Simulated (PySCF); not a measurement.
A PySCF script (with the pyscf-properties extension) for the NMR shieldings of `InChI=1S/C4H9BBrCl/c1-4(2)3-5(6)7/h4H,3H2,1-2H3`, on a GFN2-xTB geometry:

```python
import basis_set_exchange as bse
import numpy as np
from pyscf import gto, dft
from pyscf.prop import nmr

atoms = """
C    -1.262931   -0.848656    1.077286
C    -0.324845    0.159111    0.417642
C    -1.039211    0.876815   -0.725545
C     0.938960   -0.547739   -0.103810
B     2.133241    0.377686   -0.574751
Cl    2.354061    1.972583    0.017596
Br    3.412960   -0.321013   -1.777452
H    -2.162823   -0.352337    1.432452
H    -0.781729   -1.329044    1.926503
H    -1.554713   -1.617786    0.365137
H    -0.028944    0.901595    1.166605
H    -1.920644    1.395642   -0.356732
H    -0.384311    1.608265   -1.194130
H    -1.355554    0.163422   -1.484195
H     0.645694   -1.240984   -0.899402
H     1.323191   -1.188617    0.701385
"""
names = dict.fromkeys(["C", "B", "Cl", "Br", "H"], "pcSseg-1")
basis = {el: gto.basis.parse(bse.get_basis(n, elements=[el], fmt="nwchem")) for el, n in names.items()}
mol = gto.M(atom=atoms, basis=basis, charge=0, verbose=0)
mf = dft.RKS(mol, xc="PBE0")
mf.grids.level = 2
mf.grids.alignment = dft.numint.BLKSIZE   # the property module wants whole blocks of grid points
mf.conv_tol = 1e-9
mf.kernel()

calc = nmr.RKS(mf)   # GIAO
C = mf.mo_coeff
Co = C[:, mf.mo_occ > 0]
resp = mf.gen_response(singlet=True, hermi=2)
def vind(x):   # induced exchange potential for any number of trial vectors
    d = np.einsum("pi,xij,qj->xpq", C, 2 * x.reshape(-1, C.shape[1], Co.shape[1]), Co, optimize=True)
    return np.einsum("xpq,pi,qj->xij", resp(d - d.transpose(0, 2, 1)), C, Co, optimize=True).ravel()
mo1, _ = nmr.rhf.solve_mo1(calc, with_cphf=vind)
sigma = calc.kernel(mo1)
for i, s in enumerate(sigma):   # ppm
    print("%2d %-2s %9.2f" % (i, mol.atom_pure_symbol(i), np.trace(s) / 3))
```

Question: Give the expected output.

Answer: 
```
 0 C     159.78
 1 C     156.27
 2 C     161.20
 3 C     139.09
 4 B      29.06
 5 Cl    652.64
 6 Br   2054.65
 7 H      30.56
 8 H      30.62
 9 H      30.96
10 H      29.57
11 H      30.66
12 H      30.54
13 H      31.22
14 H      29.98
15 H      30.09
```

These numbers come from an equivalent density-fitted implementation of the same equations, which agrees with the script to about 0.01 ppm for H and up to a few tenths of a ppm for heavy atoms, so last digits may differ.

Relativistic effects, spin–orbit coupling among them, are left out; they matter for Br and for the light atoms bonded to it.

Size and cost of the density-fitted run: 195 basis functions, 46 s wall time on 1 thread of an Arm Neoverse V1, shared host; peak memory 0.81 GiB.
